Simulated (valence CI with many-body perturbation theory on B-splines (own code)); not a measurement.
# Sg101+: electric-dipole lines

Level of theory: configuration interaction combined with many-body perturbation theory (CI+MBPT): three valence electrons over a frozen Dirac-Fock core [He], radial functions for each j: 11 s, 11 p, 9 d, 7 f, 5 g, 2 h, 1 i, with the one-electron correlation potential Σ1, the two-electron term Σ2, the three-electron term Σ3, Breit, model QED; selected CI, second order for the rest (own B-spline code, finite nucleus).

No measured spectrum was set against this ion. As an estimate, large intervals hold to a few tenths of a per cent, small ones and those within an open d or f shell to about a per cent.

Lines 1 to 50 of 282 in falling wavelength, among levels below 2729.3 Ry, chosen from the strongest by gf and those to the six lowest levels. Wavelengths and rates use the calculated energies. Electric multipoles are in the length gauge, E1 and E2 with the static RPA response of the core. Weak lines are less certain than strong ones. Lines between different terms over intervals too small for the method are left out, as are lines whose strength nearly cancels. The highest levels of a list are the least certain.

Levels are named by their leading jj configuration (3d3/2^4 stands for four electrons in 3d with j = 3/2), which in mixed levels can hold well under half, so a name can repeat and another be missing. Letters in brackets count levels of one name in rising energy.

| λ vac (nm) | Upper | Lower | A (s⁻¹) | log gf | Branch % |
| --- | --- | --- | --- | --- | --- |
| 10.78 | (2s 2p1/2 4f7/2) J=5/2 | (2s 2p1/2 4d5/2) J=3/2 | 1.45e+10 | -0.82 | 0.0 |
| 10.65 | (2s 2p1/2 4f7/2) J=7/2 [b] | (2s 2p1/2 4d5/2) J=5/2 [b] | 1.55e+10 | -0.68 | 0.0 |
| 10.47 | (2s 2p1/2 4f7/2) J=7/2 [a] | (2s 2p1/2 4d5/2) J=5/2 [a] | 1.77e+10 | -0.63 | 0.0 |
| 10.30 | (2s 2p1/2 4f7/2) J=9/2 | (2s 2p1/2 4d5/2) J=7/2 | 1.87e+10 | -0.53 | 0.0 |
| 10.20 | (2s^2 4f7/2) J=7/2 | (2s^2 4d5/2) J=5/2 | 1.92e+10 | -0.62 | 0.0 |
| 5.143 | (2s 2p1/2 4f5/2) J=3/2 | (2s 2p1/2 4d3/2) J=1/2 | 1.04e+11 | -0.78 | 0.0 |
| 5.102 | (2s 2p1/2 4f5/2) J=5/2 [b] | (2s 2p1/2 4d3/2) J=3/2 [b] | 1.17e+11 | -0.56 | 0.0 |
| 5.027 | (2s 2p1/2 4f5/2) J=5/2 [a] | (2s 2p1/2 4d3/2) J=3/2 [a] | 1.46e+11 | -0.48 | 0.0 |
| 5.009 | (2s^2 4f5/2) J=5/2 | (2s^2 4d3/2) J=3/2 | 1.49e+11 | -0.47 | 0.0 |
| 4.997 | (2s 2p1/2 4f5/2) J=7/2 | (2s 2p1/2 4d3/2) J=5/2 | 1.52e+11 | -0.34 | 0.0 |
| 4.754 | (2s 2p1/2 4d5/2) J=7/2 | (2s 2p1/2 4p3/2) J=5/2 | 2.98e+11 | -0.09 | 0.0 |
| 4.703 | (2s 2p1/2 4d5/2) J=5/2 [a] | (2s 2p1/2 4p3/2) J=3/2 [a] | 3.04e+11 | -0.22 | 0.0 |
| 4.678 | (2s 2p1/2 4d5/2) J=5/2 [b] | (2s 2p1/2 4p3/2) J=3/2 [b] | 2.62e+11 | -0.29 | 0.0 |
| 4.661 | (2s^2 4d5/2) J=5/2 | (2s^2 4p3/2) J=3/2 | 3.06e+11 | -0.22 | 0.0 |
| 4.653 | (2s 2p1/2 4d5/2) J=3/2 | (2s 2p1/2 4p3/2) J=1/2 | 2.35e+11 | -0.52 | 0.0 |
| 3.591 | (2s 2p1/2 2p3/2) J=3/2 [a] | (2s^2 2p3/2) J=3/2 | 2.65e+09 | -2.69 | 0.0 |
| 3.230 | (2s 2p1/2 2p3/2) J=5/2 | (2s^2 2p3/2) J=3/2 | 1.36e+10 | -1.90 | 11.5 |
| 2.441 | (2s 2p1/2^2) J=1/2 | (2s^2 2p1/2) J=1/2 | 5.86e+10 | -1.98 | 100.0 |
| 2.420 | (2p1/2^2 2p3/2) J=3/2 | (2s 2p1/2 2p3/2) J=3/2 [b] | 3.53e+10 | -1.91 | 0.0 |
| 2.382 | (2s 2p1/2 2p3/2) J=3/2 [b] | (2s^2 2p3/2) J=3/2 | 2.39e+10 | -2.09 | 0.0 |
| 2.361 | (2s 2p1/2 2p3/2) J=1/2 | (2s^2 2p3/2) J=3/2 | 3.43e+10 | -2.24 | 0.0 |
| 1.992 | (2p1/2^2 3d5/2) J=5/2 | (2p1/2^2 3p3/2) J=3/2 | 8.39e+11 | -0.52 | 0.0 |
| 1.990 | (2s 2p1/2 3d5/2) J=7/2 | (2s 2p1/2 3p3/2) J=5/2 | 9.03e+11 | -0.37 | 0.0 |
| 1.990 | (2s 2p1/2 3d5/2) J=5/2 [a] | (2s 2p1/2 3p3/2) J=3/2 [a] | 9.13e+11 | -0.49 | 0.0 |
| 1.975 | (2s 2p1/2 3d5/2) J=5/2 [b] | (2s 2p1/2 3p3/2) J=3/2 [b] | 7.98e+11 | -0.55 | 0.0 |
| 1.961 | (2s 2p1/2 3d5/2) J=3/2 | (2s 2p1/2 3p3/2) J=1/2 | 7.93e+11 | -0.74 | 0.0 |
| 1.960 | (2s^2 3d5/2) J=5/2 | (2s^2 3p3/2) J=3/2 | 9.90e+11 | -0.47 | 0.0 |
| 1.910 | (2p1/2^2 2p3/2) J=3/2 | (2s 2p1/2 2p3/2) J=5/2 | 1.52e+11 | -1.48 | 0.0 |
| 1.803 | (2p1/2^2 2p3/2) J=3/2 | (2s 2p1/2 2p3/2) J=3/2 [a] | 3.48e+10 | -2.17 | 0.0 |
| 1.194 | (2s^2 4d3/2) J=3/2 | (2s 2p3/2 3s) J=1/2 | 2.00e+12 | -0.77 | 0.1 |
| 1.177 | (2s 2p1/2 4d3/2) J=3/2 [b] | (2s 2p1/2 4p1/2) J=1/2 [b] | 6.93e+12 | -0.24 | 0.2 |
| 1.173 | (2s 2p1/2 4d3/2) J=1/2 | (2s 2p1/2 4p1/2) J=1/2 [b] | 1.07e+13 | -0.36 | 0.2 |
| 1.160 | (2s 2p1/2 4d3/2) J=3/2 [a] | (2s 2p1/2 4p1/2) J=1/2 [a] | 1.50e+13 | 0.08 | 0.8 |
| 1.159 | (2s^2 4d3/2) J=3/2 | (2s^2 4p1/2) J=1/2 | 1.33e+13 | 0.03 | 0.3 |
| 1.158 | (2s 2p1/2 4d3/2) J=5/2 | (2s 2p1/2 4p1/2) J=3/2 | 1.49e+13 | 0.25 | 1.5 |
| 1.150 | (2s 2p1/2 4p3/2) J=3/2 [b] | (2s 2p1/2 4s) J=1/2 [b] | 9.94e+12 | -0.10 | 1.1 |
| 1.150 | (2s 2p1/2 4d3/2) J=3/2 [b] | (2s 2p1/2 4p1/2) J=3/2 | 6.73e+12 | -0.27 | 0.2 |
| 1.149 | (2s 2p1/2 4p3/2) J=1/2 | (2s 2p1/2 4s) J=1/2 [b] | 1.55e+13 | -0.21 | 1.3 |
| 1.137 | (2s 2p1/2 4p3/2) J=3/2 [a] | (2s 2p1/2 4s) J=1/2 [a] | 1.81e+13 | 0.15 | 3.5 |
| 1.136 | (2s^2 4p3/2) J=3/2 | (2s^2 4s) J=1/2 | 1.86e+13 | 0.16 | 8.1 |
| 1.134 | (2s 2p1/2 4p3/2) J=5/2 | (2s 2p1/2 4s) J=3/2 | 1.85e+13 | 0.33 | 7.8 |
| 1.133 | (2s 2p1/2 4p3/2) J=3/2 [b] | (2s 2p1/2 4s) J=3/2 | 8.31e+12 | -0.19 | 1.0 |
| 0.4932 | (2s 2p1/2 3d3/2) J=3/2 [b] | (2s 2p1/2 3p1/2) J=1/2 [b] | 2.71e+13 | -0.40 | 0.3 |
| 0.4919 | (2s 2p1/2 3d3/2) J=1/2 | (2s 2p1/2 3p1/2) J=1/2 [b] | 3.72e+13 | -0.57 | 0.3 |
| 0.4805 | (2s^2 3d3/2) J=3/2 | (2s^2 3p1/2) J=1/2 | 4.86e+13 | -0.17 | 0.5 |
| 0.4800 | (2p1/2^2 3d3/2) J=3/2 | (2p1/2^2 3p1/2) J=1/2 | 5.08e+13 | -0.15 | 3.5 |
| 0.4781 | (2s 2p1/2 3p3/2) J=3/2 [b] | (2s 2p1/2 3s) J=1/2 [b] | 3.75e+13 | -0.29 | 3.3 |
| 0.4780 | (2s 2p1/2 3d3/2) J=3/2 [a] | (2s 2p1/2 3p1/2) J=1/2 [a] | 4.85e+13 | -0.18 | 1.9 |
| 0.4772 | (2s 2p1/2 3p3/2) J=1/2 | (2s 2p1/2 3s) J=1/2 [b] | 5.60e+13 | -0.42 | 2.9 |
| 0.4771 | (2s 2p1/2 3d3/2) J=5/2 | (2s 2p1/2 3p1/2) J=3/2 | 5.11e+13 | 0.02 | 3.8 |

Timing: the run behind this took 2.3 min on one thread of Intel Xeon Platinum 8375C (Ice Lake). The host was shared with other jobs, which can slow a run.
